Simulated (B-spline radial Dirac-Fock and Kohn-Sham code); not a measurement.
# Electron momentum distribution of Bk: Compton profiles

System: the Bk atom, [Rn] 5f10 7s1 (not the ground configuration).

Input of the calculation (task.json; shells as n, l, electrons):

```json
{"items": [{
  "Z": 97,
  "q": 0,
  "cfg": [[1, 0, 2], [2, 0, 2], [2, 1, 6], [3, 0, 2], [3, 1, 6], [3, 2, 10], [4, 0, 2], [4, 1, 6], [4, 2, 10], [4, 3, 14], [5, 0, 2], [5, 1, 6], [5, 2, 10], [5, 3, 10], [6, 0, 2], [6, 1, 6], [7, 0, 1]],
  "A": 247,
  "rrms": 5.8153,
  "do": ["scatter"],
  "s": [0.0, 0.08, 0.1, 0.12, 0.14, 0.18, 0.22, 0.27, 0.33, 0.4, 0.49, 0.61, 0.74, 0.91, 1.12, 1.38, 1.69, 2.08, 2.55, 3.13, 3.85, 4.72, 5.8],
  "pz": [0, 0.1, 0.2, 0.3, 0.4, 0.5, 0.6, 0.8, 1.0, 1.2, 1.4, 1.6, 1.8, 2.0, 2.5, 3.0, 4.0, 5.0, 7.0, 10.0, 15.0, 20.0, 30.0, 40.0, 60.0, 100.0],
  "hv_scatter": [1000, 5000, 10000, 17479.3, 20000, 50000, 100000, 1000000]
}]}
```

Run with: `python xray_run.py task.json out`

Model: the impulse approximation on Dirac-Fock densities. Program: a radial B-spline solver. pz is in atomic units of momentum; subshell profiles are per electron, for a selection of subshells; open shells are spread over both j values by their weights.

```
 pz   J total   J 4p3/2   J 4f7/2   J 6s1/2   J 7s1/2
  0     12.66    0.0736    0.0433     0.526      2.23
0.1     12.26    0.0736    0.0433     0.519      1.84
0.2     11.42    0.0736    0.0433     0.497      1.05
0.3     10.71    0.0736    0.0433     0.463     0.440
0.4     10.27    0.0736    0.0433     0.420     0.152
0.5     9.967    0.0736    0.0433     0.371    0.0635
0.6     9.687    0.0736    0.0433     0.319    0.0485
0.8     9.029    0.0736    0.0433     0.220    0.0451
  1     8.301    0.0735    0.0433     0.141    0.0312
1.2     7.621    0.0734    0.0433    0.0882    0.0175
1.4     7.046    0.0732    0.0433    0.0585   0.00882
1.6     6.578    0.0730    0.0433    0.0452   0.00450
1.8     6.192    0.0726    0.0433    0.0410   0.00274
  2     5.857    0.0721    0.0433    0.0405   0.00221
2.5     5.104    0.0701    0.0433    0.0374   0.00209
  3     4.386    0.0671    0.0433    0.0267   0.00163
  4     3.202    0.0578    0.0429   0.00851  0.000518
  5     2.497    0.0454    0.0419   0.00476  0.000237
  7     1.828    0.0216    0.0370   0.00345  0.000176
 10     1.170   0.00663    0.0245  0.000687  3.43e-05
 15    0.5857   0.00515   0.00845  0.000424  2.08e-05
 20    0.3371   0.00235   0.00248  9.74e-05  4.79e-06
 30    0.1376  0.000396  0.000221  5.09e-05  2.47e-06
 40   0.06698  0.000356  2.53e-05  1.94e-05    < 1e-6
 60   0.02227  0.000128    < 1e-6  1.93e-06    < 1e-6
100  0.005450  1.05e-05    < 1e-6  1.30e-06    < 1e-6
```

J(0) = 12.66. The 7s1/2 subshell gives the largest part, 18 %.

Mean momentum ⟨p⟩ by subshell (a.u.): 1s1/2 124, 2s1/2 43.9, 2p1/2 56.7, 2p3/2 44.0, 3s1/2 21.5, 3p1/2 25.6, 3p3/2 21.8, 3d3/2 26.2, 3d5/2 25.1, 4s1/2 11.6, 4p1/2 13.0, 4p3/2 11.5, 4d3/2 13.0, 4d5/2 12.5, 4f5/2 13.8, 4f7/2 13.6, 5s1/2 5.89, 5p1/2 6.35, 5p3/2 5.61, 5d3/2 5.72, 5d5/2 5.50, 5f5/2 4.18, 5f7/2 3.98, 6s1/2 2.40, 6p1/2 2.42, 6p3/2 1.94, 7s1/2 0.444.
